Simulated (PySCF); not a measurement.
This PySCF input asks for the NMR shieldings of SMILES C[C@@H]1C[C@@H]([AsH2])[C@H]1[AsH2], C5H12As2; the geometry comes from GFN2-xTB.

```python
import basis_set_exchange as bse
import numpy as np
from pyscf import gto, dft
from pyscf.prop import nmr

atoms = """
C    -1.524322   -1.696580    0.308507
C    -0.709441   -0.436274    0.522827
C    -1.068828    0.794697   -0.321841
C     0.424721    1.001942   -0.619574
As    1.320112    2.450080    0.397410
C     0.709846   -0.411563   -0.079388
As    2.219963   -0.600000    1.193741
H    -1.065889   -2.532355    0.836810
H    -1.575150   -1.944663   -0.750548
H    -2.538878   -1.565802    0.681214
H    -0.692097   -0.189833    1.592626
H    -1.579145    1.606354    0.202613
H    -1.646945    0.529818   -1.208243
H     0.667132    1.139134   -1.682036
H     0.461252    2.286281    1.622330
H     0.368641    3.513758   -0.101048
H     0.802871   -1.144692   -0.888799
H     2.157896   -2.109065    1.209476
H     3.258456   -0.681987    0.106788
"""
names = dict.fromkeys(["C", "As", "H"], "pcSseg-1")
basis = {el: gto.basis.parse(bse.get_basis(n, elements=[el], fmt="nwchem")) for el, n in names.items()}
mol = gto.M(atom=atoms, basis=basis, charge=0, verbose=0)
mf = dft.RKS(mol, xc="PBE0")
mf.grids.level = 2
mf.grids.alignment = dft.numint.BLKSIZE   # the property module wants whole blocks of grid points
mf.conv_tol = 1e-9
mf.kernel()

calc = nmr.RKS(mf)   # GIAO
C = mf.mo_coeff
Co = C[:, mf.mo_occ > 0]
resp = mf.gen_response(singlet=True, hermi=2)
def vind(x):   # induced exchange potential for any number of trial vectors
    d = np.einsum("pi,xij,qj->xpq", C, 2 * x.reshape(-1, C.shape[1], Co.shape[1]), Co, optimize=True)
    return np.einsum("xpq,pi,qj->xij", resp(d - d.transpose(0, 2, 1)), C, Co, optimize=True).ravel()
mo1, _ = nmr.rhf.solve_mo1(calc, with_cphf=vind)
sigma = calc.kernel(mo1)
for i, s in enumerate(sigma):   # ppm
    w = np.linalg.eigvalsh((s + s.T) / 2)
    print("%2d %-2s iso %8.1f  s11 %8.1f  s22 %8.1f  s33 %8.1f" % (i, mol.atom_pure_symbol(i), w.mean(), *w))
```

Problem. What does it print?

Solution. 
```
 0 C  iso    163.3  s11    147.3  s22    156.4  s33    186.3
 1 C  iso    151.5  s11    135.0  s22    146.1  s33    173.5
 2 C  iso    141.6  s11    120.5  s22    133.7  s33    170.7
 3 C  iso    155.5  s11    138.0  s22    156.4  s33    172.1
 4 As iso   1620.0  s11   1419.3  s22   1551.5  s33   1889.4
 5 C  iso    149.7  s11    126.1  s22    145.3  s33    177.7
 6 As iso   1743.0  s11   1600.9  s22   1691.2  s33   1936.9
 7 H  iso     30.4  s11     25.2  s22     29.0  s33     37.0
 8 H  iso     30.9  s11     26.9  s22     29.5  s33     36.3
 9 H  iso     30.5  s11     25.8  s22     27.5  s33     38.1
10 H  iso     29.0  s11     25.5  s22     30.0  s33     31.6
11 H  iso     29.3  s11     24.4  s22     29.0  s33     34.6
12 H  iso     29.3  s11     25.8  s22     27.9  s33     34.3
13 H  iso     29.0  s11     24.0  s22     28.2  s33     34.9
14 H  iso     28.3  s11     21.3  s22     26.3  s33     37.3
15 H  iso     28.5  s11     21.8  s22     23.7  s33     40.0
16 H  iso     28.5  s11     24.1  s22     28.8  s33     32.6
17 H  iso     28.6  s11     20.7  s22     24.6  s33     40.6
18 H  iso     28.7  s11     21.2  s22     24.2  s33     40.6
```

These numbers come from an equivalent density-fitted implementation of the same equations, which agrees with the script to about 0.01 ppm for H and up to a few tenths of a ppm for heavy atoms, so last digits may differ.

Relativistic effects, spin–orbit coupling among them, are left out; they matter for As and for the light atoms bonded to it.

Size and cost of the density-fitted run: 227 basis functions, 99 s wall time on 1 thread of an Arm Neoverse N1, shared host; peak memory 1 GiB.
